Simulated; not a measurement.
Species: Rn+. Configuration: [Xe] 4f13 5d10 6s2 6p6 (not the ground configuration).

All-electron calculation, scalar-relativistic Kohn-Sham, BLYP, spin-unpolarised, spherical densities, point nucleus. Program: a radial shooting solver on a logarithmic mesh with Libxc functionals.

Energy parts (eV):
total: -640806.50
kinetic: 735562.30
electron-nucleus: -1606097.84
Hartree: 241129.95
exchange-correlation: -11400.92

Orbitals (lengths in bohr, moments of r in powers of bohr):
[
 {"orbital": "1s", "occ.": "2", "eigenvalue (eV)": "-98695.01", "<1/r>": "109.5", "<r^4>": "2.775e-07", "<r^2>": "0.0003147"},
 {"orbital": "2s", "occ.": "2", "eigenvalue (eV)": "-18000.97", "<1/r>": "25.74", "<r^4>": "0.00003926", "<r^2>": "0.004747"},
 {"orbital": "2p", "occ.": "6", "eigenvalue (eV)": "-15262.41", "<1/r>": "22.18", "<r^4>": "0.00003376", "<r^2>": "0.004119"},
 {"orbital": "3s", "occ.": "2", "eigenvalue (eV)": "-4443.386", "<1/r>": "9.526", "<r^4>": "0.001397", "<r^2>": "0.03045"},
 {"orbital": "3p", "occ.": "6", "eigenvalue (eV)": "-3669.441", "<1/r>": "8.506", "<r^4>": "0.001598", "<r^2>": "0.03196"},
 {"orbital": "3d", "occ.": "10", "eigenvalue (eV)": "-2929.669", "<1/r>": "7.949", "<r^4>": "0.001228", "<r^2>": "0.02651"},
 {"orbital": "4s", "occ.": "2", "eigenvalue (eV)": "-1083.350", "<1/r>": "4.139", "<r^4>": "0.02918", "<r^2>": "0.1427"},
 {"orbital": "4p", "occ.": "6", "eigenvalue (eV)": "-829.1495", "<1/r>": "3.694", "<r^4>": "0.03948", "<r^2>": "0.1642"},
 {"orbital": "4d", "occ.": "10", "eigenvalue (eV)": "-550.8969", "<1/r>": "3.337", "<r^4>": "0.05086", "<r^2>": "0.1810"},
 {"orbital": "4f", "occ.": "13", "eigenvalue (eV)": "-248.4385", "<1/r>": "2.982", "<r^4>": "0.06672", "<r^2>": "0.1904"},
 {"orbital": "5s", "occ.": "2", "eigenvalue (eV)": "-222.4268", "<1/r>": "1.819", "<r^4>": "0.5871", "<r^2>": "0.6444"},
 {"orbital": "5p", "occ.": "6", "eigenvalue (eV)": "-146.6907", "<1/r>": "1.574", "<r^4>": "0.9812", "<r^2>": "0.8234"},
 {"orbital": "5d", "occ.": "10", "eigenvalue (eV)": "-62.6264", "<1/r>": "1.264", "<r^4>": "2.400", "<r^2>": "1.238"},
 {"orbital": "6s", "occ.": "2", "eigenvalue (eV)": "-33.0886", "<1/r>": "0.7317", "<r^4>": "18.43", "<r^2>": "3.539"},
 {"orbital": "6p", "occ.": "6", "eigenvalue (eV)": "-17.1404", "<1/r>": "0.5662", "<r^4>": "51.76", "<r^2>": "5.774"}
]

The highest occupied level is 6p at -17.140 eV. The density falls to 0.001 e/bohr^3 at r = 4.24 bohr.

The run behind this needed 0.15 s (wall time) on one thread (processor not recorded).
